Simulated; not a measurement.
`CBBN` + H–F → `CBBF` + NH₃  (ligand exchange at a B–N bond)

Calculated with an electronic-structure code (gas phase, PBE0-D4/def2-TZVP geometries, no zero-point term in ΔE). CCSD(T)/CBS is the MP2 limit (def2-TZVPP, def2-QZVPP) plus CCSD(T) − MP2 in def2-TZVPP, frozen cores. This one scheme is used for every species. DFT in def2-TZVPP. B3LYP here is the variant with VWN-RPA as its local correlation; programs differ in this. HSE06 is defined as in plane-wave codes. One conformer a species, not always the lowest.

Problem. Is it downhill or uphill in electronic energy at CCSD(T)/CBS, and by how much? (Best estimate.)

Solution. The calculation gave: Nearly level: ΔE = +0.6 kcal/mol.

Problem. What do these levels give: B97M-V, revPBE, B3LYP, HSE06, BHLYP, MP2/def2-SVP? (Best estimate.)

Solution. Computed: B97M-V -2.0, revPBE -0.5, B3LYP -1.5, HSE06 0.6, BHLYP -2.0, MP2/def2-SVP -0.2 kcal/mol.

Problem. What do rigid-rotor, harmonic-oscillator terms from PBE0-D4/def2-TZVP frequencies (298.15 K, 1 bar) make of the CCSD(T)/CBS value? (Best estimate.)

Solution. The program gave: ΔZPE = -0.2 kcal/mol, ΔH = +0.4 kcal/mol, ΔS = 11 J/(mol·K), ΔG = -0.4 kcal/mol.

Largest T1 diagnostic among the species: 0.012.

The D4 term adds +1.0 kcal/mol with B3LYP and +0.6 kcal/mol with PBE0; it sums over pairs of atoms, weighted by their polarisabilities, and B3LYP, whose exchange is more repulsive, gets the larger term. At CCSD(T), def2-SVP lies −1.3 kcal/mol from the extrapolated value and def2-TZVPP −0.5 kcal/mol. In def2-TZVPP, CCSD(T) changes the Hartree–Fock value by +4.7 kcal/mol (the triples alone add +0.6 kcal/mol) and MP2 changes it by +5.5 kcal/mol.

Wall times of runs on species here (2 to 11 atoms): PBE0-D4/def2-TZVPP single point (4 runs), 0.15 to 2.9 s each; B97M-V/def2-TZVPP single point (4 runs), 0.45 to 11 s each; MP2/def2-QZVPP single point (2 runs), 12 to 25 s each; PBE0-D4/def2-TZVP vibrational analysis (4 runs), 1.2 s to 2.1 min each. They ran on 2 threads of AMD EPYC 7R13 or Arm Neoverse V2 (where recorded). Some hosts were shared, and the program was a development build.
